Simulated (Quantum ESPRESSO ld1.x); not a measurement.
Values are calculated unless marked as measured or tabulated.
Q: The polonium ion Po48+, configuration [Kr] (the NIST ground configuration). Code: ld1.x of Quantum ESPRESSO 7.5. Model: Dirac Kohn-Sham, relativistic LDA (MacDonald-Vosko exchange, VWN5 correlation), spin-unpolarised, spherical densities, point nucleus. Some entries of the table are withheld. Estimate them.

orbital  occ.  eigenvalue (eV)  <r^2> (bohr^2)  <1/r> (bohr^-1)
1s1/2       2         -94886.9       0.0003384            104.8
2s1/2       2         -19146.8        0.005047            26.06
2p1/2       2         -18511.5             (1)            25.96
2p3/2       4         -16086.9             (2)            20.48
3s1/2       2         -6417.80         0.03181            9.693
3p1/2       2         -6137.55         0.02874              (3)
3p3/2       4         -5573.76         0.03451              (4)
3d3/2       4              (5)         0.02597              (6)
3d5/2       6              (7)         0.02751              (8)
4s1/2       2         -3016.53          0.1260            4.640
4p1/2       2         -2893.71          0.1235            4.564
4p3/2       4         -2707.83          0.1409            4.070
4d3/2       0              (9)          0.1315            3.957
4d5/2       0             (10)          0.1362            3.849
5s1/2       0         -1744.66          0.3605            2.691

A: 
(1) 2p1/2 <r^2> (bohr^2): 0.003539
(2) 2p3/2 <r^2> (bohr^2): 0.004707
(3) 3p1/2 <1/r> (bohr^-1): 9.596
(4) 3p3/2 <1/r> (bohr^-1): 8.158
(5) 3d3/2 eigenvalue (eV): -5128.19
(6) 3d3/2 <1/r> (bohr^-1): 8.050
(7) 3d5/2 eigenvalue (eV): -5007.08
(8) 3d5/2 <1/r> (bohr^-1): 7.734
(9) 4d3/2 eigenvalue (eV): -2517.11
(10) 4d5/2 eigenvalue (eV): -2477.34

The calculation behind this took 0.73 s of wall time on one thread of Intel Xeon at 2.6 GHz. The host was shared with other jobs.
